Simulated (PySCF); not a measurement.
C3H8NO, charge +1. Atoms are numbered in the order given.

```xyz
13

C     -0.4511     1.6115    -0.3137
N     -0.2545     0.3170     0.4071
C     -1.3207    -0.6837     0.1297
C      1.1395    -0.2333     0.1054
O      1.2653    -1.3005    -0.3613
H     -0.4518     1.4138    -1.3933
H      0.3610     2.3034    -0.0545
H     -1.4138     2.0411    -0.0108
H     -0.2569     0.5239     1.4169
H     -1.3144    -0.9167    -0.9415
H     -1.1171    -1.5959     0.7023
H     -2.2844    -0.2505     0.4222
H      1.9304     0.4987     0.3715
```
Charge +1, spin multiplicity 1.

Geometry optimised at PBE0-D3(BJ)/def2-SVP. The isomer is the one that the SMILES or the coordinates give; other isomers of the formula were not compared. Other conformers were not sampled.

Level of theory: PBE/def2-TZVP (PySCF).

Atomic charges (e):

```csv
atom,Löwdin,IAO,meta-Löwdin,Mulliken
C1,-0.24,-0.35,-0.26,-0.32
N2,0.19,-0.09,-0.01,0.00
C3,-0.24,-0.35,-0.27,-0.32
C4,…,0.32,0.32,0.08
O5,0.29,-0.23,-0.22,-0.06
H6,…,0.20,0.17,0.19
H7,…,0.19,0.16,0.19
H8,…,0.20,0.17,0.20
H9,0.24,0.33,0.29,0.27
H10,…,0.20,0.17,0.19
H11,…,0.20,0.17,0.20
H12,…,0.20,0.16,0.19
H13,…,0.17,0.14,0.19
```

Q: What belongs in the gaps? (The exact figures need the calculation; the answer reports its results.)

A: 
- C4, Löwdin: -0.27
- H6, Löwdin: 0.15
- H7, Löwdin: 0.15
- H8, Löwdin: 0.15
- H10, Löwdin: 0.15
- H11, Löwdin: 0.15
- H12, Löwdin: 0.15
- H13, Löwdin: 0.15

Q: Give the Mayer and Wiberg (Löwdin basis) orders of the bonds. (Estimate from the structure and the level; the computed values follow.)

A: 
| bond | Mayer | Wiberg |
|---|---|---|
| C1–N2 | 0.92 | 1.19 |
| N2–C3 | 0.93 | 1.19 |
| N2–C4 | 0.81 | 1.08 |
| C4–O5 | 2.27 | 2.94 |
| C1–H6 | 0.94 | 0.90 |
| C1–H7 | 0.94 | 0.90 |
| C1–H8 | 0.94 | 0.90 |
| N2–H9 | 0.87 | 0.79 |
| C3–H10 | 0.95 | 0.90 |
| C3–H11 | 0.94 | 0.90 |
| C3–H12 | 0.94 | 0.90 |
| C4–H13 | 0.91 | 0.86 |
